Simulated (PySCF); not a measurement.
Computed spin Hamiltonian

C6H6F2N (doublet state).
Cartesian coordinates in Å at the GFN2-xTB level; atoms count from 1:
```
atom  x, y, z in Å
F1     3.8071    0.4496   -0.6304
C2     2.5594    0.0072   -0.6446
F3     2.2592   -0.4937   -1.8392
C4     1.7126    0.0142    0.3908
N5     1.4801    0.3855    1.6303
C6     0.4139   -0.3497    0.9631
C7    -0.8383    0.3866    0.5911
C8    -1.2722    0.4037   -0.8489
C9    -2.0470   -0.3842    0.1620
H10    0.2799   -1.3897    1.2545
H11   -0.9897    1.2913    1.1668
H12   -0.6746   -0.1393   -1.5654
H13   -1.7030    1.3120   -1.2410
H14   -3.0185   -0.0248    0.4634
H15   -1.9733   -1.4607    0.1257
```

The hyperfine couplings belong to this conformer and change with its torsions.

Identity: `F[C](F)C1=N[C@H]1C1CC1` [radical].

Method used: PySCF 2.14.0, UKS B3LYP, pcH-1 on C F H N, non-relativistic, mean-field spin-orbit, GIAO. Geometry: GFN2-xTB, one conformer, isolated molecule. GFN2-xTB frequencies show an imaginary mode (31i cm⁻¹), so this geometry is no minimum at that level. Couplings are sensitive to structure, and on GFN2-xTB geometries they can be far from those on DFT ones. Stability of the SCF solution: not tested. ⟨S²⟩ is 0.774 where a pure state has 0.75.

```
g1, g2, g3        : 2.00198, 2.00450, 2.00686
g_iso             : 2.00445
Form of g         : rhombic: the two nearest values differ by 48 % of g3 − g1
⟨S²⟩              : 0.7736 (exact 0.7500)
α and β electrons : 34, 33
Total energy      : -486.55080 Eh
```

Hyperfine couplings atom by atom, in MHz; T1 to T3 are the principal values of the dipolar part:

| atom | isotope | a_iso | T1 | T2 | T3 | Mulliken spin population |
| --- | --- | --- | --- | --- | --- | --- |
| F1 | 19F | 91.8 | -158.8 | -132.9 | 291.7 | 0.04 |
| C2 | 13C | 55.9 | -52.3 | -51.4 | 103.6 | 0.49 |
| F3 | 19F | 87.7 | -161.9 | -134.6 | 296.5 | 0.04 |
| C4 | 13C | -54.7 | -25.0 | 6.0 | 19.0 | -0.17 |
| N5 | 14N | 19.3 | -29.4 | -27.1 | 56.5 | 0.59 |
| C6 | 13C | -10.3 | -2.6 | -0.3 | 2.9 | -0.02 |
| C7 | 13C | 9.9 | -1.8 | -1.3 | 3.1 | 0.01 |
| C8 | 13C | 1.7 | -0.8 | -0.6 | 1.4 | 0.00 |
| C9 | 13C | -0.6 | -0.5 | 0.0 | 0.5 | 0.00 |
| H10 | 1H | 33.0 | -3.4 | -2.5 | 6.0 | 0.02 |
| H11 | 1H | -0.6 | -2.7 | -2.0 | 4.7 | 0.00 |
| H12 | 1H | 1.1 | -1.6 | -0.5 | 2.2 | 0.00 |
| H13 | 1H | 0.3 | -0.8 | -0.7 | 1.5 | 0.00 |
| H14 | 1H | -0.6 | -0.7 | -0.5 | 1.2 | 0.00 |
| H15 | 1H | -0.1 | -0.8 | -0.6 | 1.4 | 0.00 |

The Mulliken spin populations are largest on N5 (+0.59), C2 (+0.49) and C4 (-0.17). The positive populations add up to 1.19 and the negative ones to -0.19, together 2S = 1.

C2, the radical centre as drawn in `F[C](F)C1=N[C@H]1C1CC1`, holds a spin population of +0.49 out of 1.

Axes: g2 points within 7° of the C2–F3 bond and g3 points within 3° of the C4–C6 bond.

Under fast tumbling the dipolar parts average out, and these isotropic splittings remain: 1 × 19F (F1, I = 1/2, 2 lines) with 3.27 mT, 1 × 19F (F3, I = 1/2, 2 lines) with 3.13 mT, 1 × 1H (H10, I = 1/2, 2 lines) with 1.17 mT, 1 × 14N (N5, I = 1, 3 lines) with 0.69 mT and 1 × 1H (H12, I = 1/2, 2 lines) with 0.04 mT.

F1 and F3 aren't averaged: C2 is flat or nearly so (angle sum 360°), and its turn about the short C2–C4 bond (1.34 Å) is taken as slow.

The 13C coupling of C2 (55.9 MHz) shows only in satellite lines or after enrichment, since that isotope makes up about 1.07 % of natural carbon.

The spin density at the nucleus, in bohr⁻³, is negative for C4 (-0.0487) and C6 (-0.0091), for instance. A restricted open-shell determinant has no negative spin density anywhere; here it arises because α and β orbitals differ (spin polarisation).

The PySCF run behind this (15 atoms in its input) took 2.7 min of wall time on one thread of AMD EPYC, with a peak memory of 0.97 GiB. The host was shared with other jobs.
